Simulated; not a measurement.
Valence configurations of Rn IV. Method: scalar-relativistic Kohn-Sham, PBE, spin-polarised, spherical densities, point nucleus; open shells are filled with parallel spins first (spin-orbit coupling, left out, can overturn this in heavy ions); computed with a radial shooting solver on a logarithmic mesh with Libxc functionals. Energies are relative to [Hg] 6p3; eigenvalues in eV for spin up.

| valence | E (eV) | moment (Bohr magnetons) | e(4f) | e(5d) | e(6p) | e(6s) |
|---|---|---|---|---|---|---|
| [Hg] 6p3 | 0.000 | 3 | -248.14 | -77.486 | -35.635 | -51.885 |
| [Xe] 4f14 5d10 6s1 6p4 | 16.593 | 3 | -249.96 | -79.174 | -36.393 | -52.970 |
| [Xe] 4f14 5d9 6s2 6p4 | 45.286 | 3 | -255.74 | -83.195 | -37.119 | -54.279 |
| [Xe] 4f13.5 5d10 6s2 6p3.5 | 109.93 | 3 | -260.06 | -81.406 | -36.509 | -53.286 |
| [Xe] 4f13.5 5d10 6s1.5 6p4 | 118.44 | 3 | -260.96 | -82.242 | -36.881 | -53.822 |
| [Xe] 4f13 5d10 6s2 6p4 | 224.82 | 3 | -272.11 | -85.361 | -37.363 | -54.670 |
| [Xe] 4f13 5d10 6p6 | 260.85 | 1 | -275.63 | -88.348 | -38.149 | - |
| [Xe] 4f12 5d10 6s2 6p5 | 469.80 | 3 | -296.62 | -93.376 | -39.029 | -57.392 |
| [Xe] 4f11 5d10 6s2 6p6 | 735.50 | 3 | -321.64 | -101.53 | -40.651 | -60.061 |

NIST lists [Hg] 6p3 as the ground configuration; this level of theory agrees among the configurations tried. The energies are those of spherical high-spin densities, not of single terms.

Cost: 9 timed runs behind this needed 0.41 to 0.44 s of wall time each (median 0.43 s), on one thread (processor not recorded).
